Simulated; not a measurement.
Values are calculated unless marked as measured or tabulated.
Valence configurations of Fr (all share [Rn]). Level of theory: scalar-relativistic Kohn-Sham, PBEsol, spin-polarised, spherical densities, point nucleus; open shells are filled with parallel spins first (spin-orbit coupling, left out, can overturn this in heavy ions) (a radial shooting solver on a logarithmic mesh with Libxc functionals). Energies are relative to 7s1; eigenvalues in eV for spin up.

valence      E (eV)  moment (Bohr magnetons)   e(5f)   e(6d)   e(7p)   e(7s)
7s1           0.000                        1       -       -       -  -2.386
5f1           3.166                        1  -0.464       -       -       -
6d0.5 7s0.5   1.004                        1       -  -0.508       -  -2.497
7s0.5 7p0.5   0.835                        1       -       -  -1.081  -2.721
6d1           1.983                        1       -  -0.669       -       -
7p1           1.638                        1       -       -  -1.386       -

NIST lists [Rn] 7s1 as the ground configuration; this level of theory agrees among the configurations tried. The energies are those of spherical high-spin densities, not of single terms. No valid solution was reached for [Rn] 5f0.5 7s0.5.

Timing: 7 timed runs behind this (1 unconverged or failed) lasted 0.44 to 4.5 s of wall time each (median 0.48 s), on one thread (processor not recorded).
